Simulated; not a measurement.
Nb+, configuration [Kr] 4d2 5p2 (not the ground configuration).

All-electron calculation, scalar-relativistic Kohn-Sham, exchange-only PBE, spin-polarised, spherical densities, finite nucleus; open shells are filled with parallel spins first (spin-orbit coupling, left out, can overturn this in heavy ions); Fermi nuclear charge, rms radius 4.324 fm. Program: a radial shooting solver on a logarithmic mesh with Libxc functionals.

Energy parts (eV):
part                   energy
total             -103866.564
kinetic            106993.465
electron-nucleus  -249748.478
Hartree             42050.740
exchange            -3162.291

Orbitals (lengths in bohr, moments of r in powers of bohr; <r^-3> diverges for s and p1/2):
orbital	occ.	eigenvalue (eV)	<r^-3>
1s up	1	-18823.29	-
1s down	1	-18823.27	-
2s up	1	-2645.408	-
2s down	1	-2645.177	-
2p up	3	-2363.766	2346
2p down	3	-2363.580	2347
3s up	1	-453.0311	-
3s down	1	-452.8772	-
3p up	3	-361.0115	384.0
3p down	3	-360.8377	383.9
3d up	5	-210.6096	50.52
3d down	5	-210.3581	50.52
4s up	1	-72.8742	-
4s down	1	-71.2467	-
4p up	3	-48.7323	53.63
4p down	3	-46.8914	54.82
4d up	2	-15.5818	3.735
4d down	0	-13.2079	3.962
5s up	0	-13.1574	-
5p up	2	-8.5762	5.916
5d up	0	-3.3707	0.3772

The highest occupied level is 5p up at -8.576 eV. The configuration is held as typed, so some empty levels lie below it. The density falls to 0.001 e/bohr^3 at r = 4.99 bohr. The electron density at the nucleus is 8.407e+04 e/bohr^3 (large components only).

Time and hardware: the run behind this took 0.16 s of wall time on one thread (processor not recorded).
